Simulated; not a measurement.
The numbers below are computed, except where a source is named.
Initial-state core-level shifts of neutral protactinium when its valence configuration changes from [Rn] 5f2 6d1 7s2. Level of theory: scalar-relativistic Kohn-Sham, SCAN, spin-polarised, spherical densities, finite nucleus; open shells are filled with parallel spins first (spin-orbit coupling, left out, can overturn this in heavy ions); meta-GGA in the generalised Kohn-Sham scheme; Fermi nuclear charge, rms radius 5.6995 fm (a radial shooting solver on a logarithmic mesh with Libxc functionals). Shifts are changes of the shell-averaged eigenvalues in eV (positive: less bound); the change of the density at the nucleus, which sets a Mossbauer isomer shift, is in e/bohr^3, on a base of 6.295e+06.

valence	1s	3d	4f	6s	density at nucleus
5f2 7s2 7p1	-2.548	-2.569	-2.560	-2.508	+42.4
5f1.5 6d1.5 7s2	-2.007	-2.272	-2.263	-1.355	+57.9
5f1 6d1 7s2 7p1	-6.860	-7.454	-7.416	-5.353	+169.6
5f2 6d1.5 7s1.5	+0.525	+0.529	+0.527	+0.540	-64.5
5f4 6d1	+4.229	+4.828	+4.832	+3.117	-353.6
5f2 6d1 7s1 7p1	-1.153	-1.158	-1.158	-1.142	-105.4
5f2.5 6d1 7s1 7p0.5	+1.741	+1.968	+1.964	+1.239	-159.8
5f3 7s2	+3.378	+3.807	+3.805	+2.394	-102.7

Cost: 9 timed runs behind this took 0.47 to 3.4 s of wall time each (median 0.64 s), on one thread (processor not recorded).
